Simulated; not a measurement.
One change: `[F][Ge]([F])([F])[SeH]` becomes `C[O][Ge]([F])([F])[F]`.

PBE0-D4/def2-TZVP geometries, multiplicity 1. Each molecule was computed in one conformer, which needn't be the lowest.

Scalar relativity is left out up to krypton. Spin–orbit coupling is left out; it splits and shifts lone-pair levels of the heavy atoms by tenths of an eV.

| property | `[F][Ge]([F])([F])[SeH]` |
| --- | --- |
| HOMO–LUMO gap (PBE/def2-TZVPP) / eV | 4.46 |
| HOMO energy (B3LYP/def2-TZVPP) / eV | -8.12 |
| HOMO energy (ωB97M-V/def2-TZVPP) / eV | -10.57 |
| size of the dipole moment (B3LYP/def2-TZVPP) / D | 2.88 |
| LUMO energy (PBE/def2-TZVPP) / eV | -2.66 |
| HOMO–LUMO gap (B3LYP/def2-TZVPP) / eV | 6.10 |

Task: What does the change do to each property? (An estimate is asked.)

Result: The calculation gave: 
| property | `C[O][Ge]([F])([F])[F]` | shift |
| --- | --- | --- |
| HOMO–LUMO gap (PBE/def2-TZVPP) / eV | 5.51 | 1.05 |
| HOMO energy (B3LYP/def2-TZVPP) / eV | -9.14 | -1.02 |
| HOMO energy (ωB97M-V/def2-TZVPP) / eV | -11.82 | -1.25 |
| size of the dipole moment (B3LYP/def2-TZVPP) / D | 2.65 | -0.23 |
| LUMO energy (PBE/def2-TZVPP) / eV | -2.18 | 0.48 |
| HOMO–LUMO gap (B3LYP/def2-TZVPP) / eV | 7.70 | 1.60 |

With PBE0 the HOMO falls by 1.02 eV and the LUMO rises by 0.65 eV, so the gap widens by about 1.67 eV. PBE moves the HOMO by -0.56 eV and ωB97M-V by -1.25 eV. Dipoles are sizes alone; their direction can turn.

B3LYP here is the variant with VWN-RPA as its local correlation; programs differ in this.

Positive LUMOs are unbound, so they and the gaps depend on the basis.

Wall-clock times of runs on species here (6 to 9 atoms): PBE0-D4/def2-TZVPP single point (2 runs), 3 to 24 s each on 2 to 4 threads; wB97M-V/def2-TZVPP single point (2 runs), 11 to 34 s each on 2 to 4 threads; PBE0-D4/def2-TZVP relaxation (2 runs), 27 s to 2.1 min each on 2 to 4 threads, plus one NVIDIA H100 GPU for one of the runs; PBE0-D4/def2-TZVP vibrational analysis, 1.7 min on 4 threads. The processor was Arm Neoverse V2 (where recorded). Some hosts and some GPUs were shared with other jobs. The program was a development build.
